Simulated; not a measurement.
Reaction (ligand exchange at the Si–N bond): `C=N/C=N/[SiH3]` + `OP[SiH3]` → `OP([SiH3])[SiH3]` + `C=NC=N`

Computed with an electronic-structure code on PBE0-D4/def2-TZVP structures; ΔE is electronic, products minus reactants. CBS: MP2 limit from def2 TZ/QZ plus the TZ coupled-cluster correction, frozen cores. DFT in def2-TZVPP. B3LYP here is the variant with VWN-RPA as its local correlation; programs differ in this. One conformer a species, not always the lowest.

| level | ΔE (kcal/mol) | difference from CCSD(T)/CBS |
| --- | --- | --- |
| PBE-D4 | 1.7 | -2.8 |
| r2SCAN-D4 | 4.1 | -0.4 |
| PBE0-D4 | 2.6 | -1.9 |
| B3LYP-D4 | 5.1 | 0.6 |
| ωB97X-V | 5.2 | 0.7 |
| ωB97M-V | 5.4 | 0.9 |
| B2PLYP | 6.4 | 1.9 |
| PBE | 2.4 | -2.1 |
| r2SCAN | 4.2 | -0.3 |
| PBE0 | 3.2 | -1.3 |
| B3LYP | 6.3 | 1.8 |
| HF/def2-TZVPP | 9.6 | 5.1 |
| MP2/def2-TZVPP | 6.1 | 1.6 |
| SCS-MP2/def2-TZVPP | 6.9 | 2.4 |
| CCSD/def2-TZVPP | 5.5 | 1.0 |
| CCSD(T)/def2-TZVPP | 4.7 | 0.2 |
| HF/def2-QZVPP | 10.0 | 5.5 |
| MP2/def2-QZVPP | 6.1 | 1.6 |
| SCS-MP2/def2-QZVPP | 6.9 | 2.4 |
| HF/CBS(def2) | 10.0 | 5.5 |
| MP2/CBS(def2) | 5.9 | 1.4 |
| CCSD/CBS(def2) | 5.3 | 0.8 |
| CCSD(T)/CBS | 4.5 | 0 |

Largest T1 diagnostic among the species: 0.015.

From PBE to PBE0 (25 % exact exchange), in def2-TZVPP and without D4, ΔE moves by +0.8 kcal/mol. The D4 term adds −1.2 kcal/mol with B3LYP and −0.6 kcal/mol with PBE0; it sums over pairs of atoms, weighted by their polarisabilities, and B3LYP, whose exchange is more repulsive, gets the larger term.

CCSD(T)/CBS has its own doubt, a few kJ/mol and more with outer-core shells, so smaller differences from it don't rank the levels.

Wall-clock times of runs on species here (8 to 11 atoms): PBE-D4/def2-TZVPP single point (4 runs), 1.9 to 2.8 s each on 2 to 4 threads; r2SCAN-D4/def2-TZVPP single point (4 runs), 2.8 to 4.5 s each on 2 to 4 threads; MP2/def2-QZVPP single point (4 runs), 12 to 20 s each on 2 to 4 threads; PBE0-D4/def2-TZVP vibrational analysis (2 runs), 71 to 77 s each on 2 threads. They ran on various Arm Neoverse and Intel Xeon processors (where recorded). Some hosts were shared, so the times are rough. The program was a development build.
